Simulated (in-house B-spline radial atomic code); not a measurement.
Successive ionisation energies of astatine; each step leads to the configuration of the next row (after the last: bare). Dirac energy differences include first-order Breit, QED and recoil terms. NIST's values go from ground level to ground level; the uncertainty of those that are theory runs from under 0.1 % in few-electron ions to several per cent in heavy many-electron ones. Computed with a B-spline radial code for spherical atoms: Dirac-Hartree-Fock, jj configuration that fills j = l - 1/2 first, finite nuclei.

A number in brackets counts the electrons of a j subshell.

| ion | configuration | ionisation energy (eV) | tabulated value (eV) | tabulated kind | computed minus tabulated (eV) | highest orbital | largest mean radius (bohr) |
| --- | --- | --- | --- | --- | --- | --- | --- |
| At77+ | [He] 2s2 2p1/2(2) 2p3/2(2) | 22017.2 | 22030 | tabulated theory | -13 | 2p3/2 | 0.062151 |
| At78+ | [He] 2s2 2p1/2(2) 2p3/2(1) | 22424.0 | 22420 | tabulated theory | 4 | 2p3/2 | 0.061926 |
| At79+ | [He] 2s2 2p1/2(2) | 25577.0 | 25580 | tabulated theory | -3 | 2p1/2 | 0.061703 |
| At80+ | [He] 2s2 2p1/2(1) | 26084.5 | 26090 | tabulated theory | -6 | 2p1/2 | 0.061434 |
| At81+ | [He] 2s2 | 26728.8 | 26730 | tabulated theory | -1 | 2s1/2 | 0.061166 |
| At82+ | [He] 2s1 | 27138.5 | 27139 | tabulated theory | 0 | 2s1/2 | 0.060926 |
| At83+ | 1s2 | 107923.3 | 107930 | tabulated theory | -7 | 1s1/2 | 0.015209 |
| At84+ | 1s1 | 109886.2 | 109887.2 | tabulated theory | -1 | 1s1/2 | 0.015126 |

(1) Where is the largest jump?

Answers

(1) From At82+ to At83+, by a factor of 3.98 (27138 to 107920 eV); the highest orbital goes from 2s1/2 to 1s1/2.

Cost: 8 timed runs behind this took 0.09 to 0.22 s of wall time each (median 0.15 s), on one thread (processor not recorded).
